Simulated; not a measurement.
Input (B2GP-PLYP/def2-TZVPD):

Input:
```yaml
crystal:
  periodic: [false, false, false]
  atoms:
    - {symbol: Hg, position_ang: [0.00000000, 0.00000000, 0.00000000]}
    - {symbol: I, position_ang: [-0.00000000, -0.00000000, -2.61216370]}
    - {symbol: I, position_ang: [0.00000000, 0.00000000, 2.61216370]}
basis:
  gaussian:
    orbitals: def2-TZVPD
hamiltonian:
  xc: {name: B2GP-PLYP}
total_charge: 1
magnetization: {spin_polarized: true, initial_magnetization: 1}
correlation: {electrons: outside_noble_gas}
```

End of the output:

```
integrals: 0.28 GiB planned
1447 factors; integrals over basis functions are off by at most 2.5e-4 eV
mean field: 1.42 GiB planned
mean field evaluation 1: about -20336.6225 eV, gradient 1.4e1 eV
mean field evaluation 2: about -20336.7633 eV, gradient 1.5e1 eV
mean field evaluation 4: about -20337.9930 eV, gradient 1.6e0 eV
mean field evaluation 8: about -20338.0080 eV, gradient 2.0e-1 eV
mean field evaluation 16: about -20338.0084 eV, gradient 5.5e-4 eV
mean field evaluation 32: about -20338.1523 eV, gradient 7.7e-4 eV
mean field evaluation 64: about -20338.1523 eV, gradient 2.2e-6 eV
mean field -20338.15230083 eV, -747.4133113609 hartree, gradient 2.2e-6 eV, S^2 0.756868; 6 other end points of the search recorded, 0 dependent functions left out
22 core orbitals not correlated
reference -20338.15240619 eV, -747.4133152325 hartree; 13, 12 occupied and 129, 130 virtual orbitals, 1447 factors
second order -17.89743615 eV of doubles, -0.00000000 eV of singles
Total energy: -20344.59548320 eV, -747.6500939456 hartree
```

The spin state was set by rule; other spins were not relaxed.
